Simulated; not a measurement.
Computed order of ionisation of uranium. At each step one electron was removed from each of the four highest sub-shells of the ion before, moves of one valence electron (up to charge 6) and mostly the configuration listed by NIST too were tried, and the lowest configuration was kept. Code: a radial shooting solver on a logarithmic mesh with Libxc functionals. Model: scalar-relativistic Kohn-Sham, PBEsol, spin-polarised, spherical densities, finite nucleus; Fermi nuclear charge, rms radius of each element as measured or else 0.836 A^(1/3) + 0.57 fm. Open shells are filled with parallel spins first.

species  lowest configuration found                     NIST configuration  margin to the next tried (eV)  IE (eV)  NIST IE (eV)       kind
U                      [Rn] 5f4 7s2  [Rn] 5f3 6d1 7s2 lies 0.435 eV higher                          0.435    5.700         6.194       exp.
U+                     [Rn] 5f4 7s1      [Rn] 5f3 7s2 lies 0.497 eV higher                          0.497   11.690          11.6       exp.
U2+                        [Rn] 5f4                                   same                          1.151   20.184          19.8       exp.
U3+                        [Rn] 5f3                                   same                          4.844   33.361            37       exp.
U4+                        [Rn] 5f2                                   same                          8.482   47.932            46     theory
U5+                        [Rn] 5f1                                   same                         12.412   63.647            62  semi-emp.
U6+                            [Rn]                                   same                         14.070   92.559            89     theory
U7+                        [Hg] 6p5                                   same                         29.405   105.69           101     theory
U8+                        [Hg] 6p4                                   same                         30.357   118.89           116     theory
U9+                        [Hg] 6p3                                   same                         31.382   136.26           129     theory
U10+                       [Hg] 6p2                                   same                         28.306   150.45           158     theory
U11+                       [Hg] 6p1                                   same                         30.195   164.62           173     theory
U12+                           [Hg]                                   same                         32.421   213.76           210     theory
U13+             [Xe] 4f14 5d10 6s1                                   same                         72.876   231.89           227     theory

Reference values: NIST Atomic Spectra Database (exp. = measured, semi-emp. = semi-empirical, theory = theoretical value adopted there). Open shells are spherical and high-spin; term and fine-structure splittings are not resolved. Spin-orbit splitting is averaged out at the scalar-relativistic level. Tried without a valid solution: [Rn] 5f5 7s1.

Beside tabulated values, note that scalar-relativistic runs lack spin-orbit coupling.

Run times: 15 timed runs behind this needed 0.29 to 0.37 s of wall time each (median 0.31 s), on one thread (processor not recorded).
